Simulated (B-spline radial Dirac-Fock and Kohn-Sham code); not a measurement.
## Scattering functions of Cm⁶⁷⁺

System: Cm⁶⁷⁺, [Ar] 3d10 4s1.

Method: relativistic Hartree-Fock (Dirac-Fock) wave functions, averaged over the configuration. Computed with a B-spline atomic structure program. f₀ is the Fourier transform of the spherical electron density, S the Waller-Hartree incoherent function, and s = sin θ/λ.

```
s (Å⁻¹)      f₀       S
      0  29.000   0.000
   0.04  28.994   0.006
   0.05  28.991   0.009
   0.06  28.988   0.013
   0.08  28.978   0.022
    0.1  28.965   0.035
   0.12  28.950   0.051
   0.15  28.922   0.079
   0.19  28.876   0.126
   0.25  28.785   0.217
   0.31  28.671   0.331
   0.39  28.482   0.517
    0.5  28.157   0.831
   0.63  27.681   1.279
    0.8  26.922   1.964
   1.02  25.745   2.966
   1.29  24.075   4.297
   1.63  21.765   6.031
   2.07  18.703   8.266
   2.62  15.144  10.891
   3.32  11.453  13.755
   4.21   8.271  16.664
   5.34   6.128  19.499
```

f₀ starts at the number of electrons, 29, and has fallen to half at s ≈ 2.74 Å⁻¹. The sum of ⟨r²⟩ over the electrons is 0.4687 bohr².
